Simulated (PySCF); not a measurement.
Screening by computed properties: pick the candidate that meets the target.

Species are written as SMILES; each is one conformer at its optimised geometry, gas phase, non-relativistic unless stated; the electronic structure was computed with PySCF and density fitting.

The conformers computed, where there is a choice (atom-mapped SMILES and torsion angles):
- `[CH3:1][P:2]([CH3:3])[P:4]([C:5]([F:6])([F:7])[F:8])[C:9]([F:10])([F:11])[F:12]`: C1–P2–P4–C5 174°, P2–P4–C5–F6 22°, P2–P4–C9–F10 -50°
- `[H]/[N:9]=[CH:8]/[c:7]1[cH:6][cH:5][cH:4][c:3]([O:2][CH3:1])[cH:10]1`: C1–O2–C3–C4 180°, C6–C7–C8–N9 180°
- `[CH:1]#[C:2][P:3]([CH2:4][C:5]([F:6])([F:7])[F:8])[CH:9]1[CH2:10][CH2:11]1`: C2–P3–C4–C5 -171°, P3–C4–C5–F6 82°, C2–P3–C9–C10 -163°
- `[F:1][CH2:2][CH2:3][c:4]1[cH:5][cH:6][cH:7][s:8]1`: F1–C2–C3–C4 -67°, C2–C3–C4–C5 88°

(1) Wanted: smallest rotational constant above 0.9 GHz (GFN2-xTB) and dipole moment below 2 D (PBE0/pcSseg-1), at GFN2-xTB geometries. Which candidate meets both?
A. `CP(C)P(C(F)(F)F)C(F)(F)F`
B. `FC(F)(CP(C#C)C1CC1)F`
C. `c1(cc(ccc1)/C=N/[H])OC`
D. `FCCc1cccs1`

Answers

(1) D. Computed values:
```
                 species  smallest rotational constant  dipole moment
CP(C)P(C(F)(F)F)C(F)(F)F                     0.482 GHz         3.41 D
    FC(F)(CP(C#C)C1CC1)F                     0.539 GHz         2.37 D
  c1(cc(ccc1)/C=N/[H])OC                     0.711 GHz         0.85 D
              FCCc1cccs1                     0.991 GHz         1.21 D
```

Time and hardware: 4 timed runs behind this (PBE0/pcSseg-1 NMR shielding; inputs of 15 to 19 atoms) took 37 s to 2.8 min of wall time each, on one thread of AMD EPYC or Intel Xeon Platinum 8259CL (where recorded). Some hosts were shared with other jobs, which can slow a run.
